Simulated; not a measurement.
Input:

```yaml
crystal:
  periodic: [false, false, false]
  atoms:
    - { symbol: Ga, position_ang: [-0.001153, -0.001297, 0.030988] }
    - { symbol: Cl, position_ang: [0.0, -0.001454, 2.514448] }
    - { symbol: H, position_ang: [1.396736, 0.000975, -0.71642] }
    - { symbol: H, position_ang: [-1.397886, 0.001026, -0.718654] }
    - { symbol: Si, position_ang: [0.001825, 2.9e-05, 4.888436] }
    - { symbol: H, position_ang: [-0.765188, -1.191627, 5.352409] }
    - { symbol: H, position_ang: [1.41514, -0.06657, 5.359202] }
    - { symbol: H, position_ang: [-0.649474, 1.258916, 5.35179] }
magnetization:
  spin_polarized: true
  initial_magnetization: 1
basis:
  gaussian: { orbitals: def2-SVP }
hamiltonian:
  xc: pbe0
md:
  timestep: 0.5
  n_steps: 200
  ensemble: nve
  temperature: 100.0
  initial_velocities: maxwell_boltzmann
  seed: 8172
```

Run as:

```bash
$ dft run input.yaml --threads 4 --pin off --max-ram 5120MiB --backend cpu --events-out ev --progress --plain --runs-dir out
```

Hardware: 4 threads of Intel(R) Xeon(R) CPU @ 2.60GHz (Ice Lake), on a shared host.

Task: Roughly how long does this run take, and how much memory?

Result: 4.8 min, with a peak of 0.31 GiB, for 201 ionic steps.
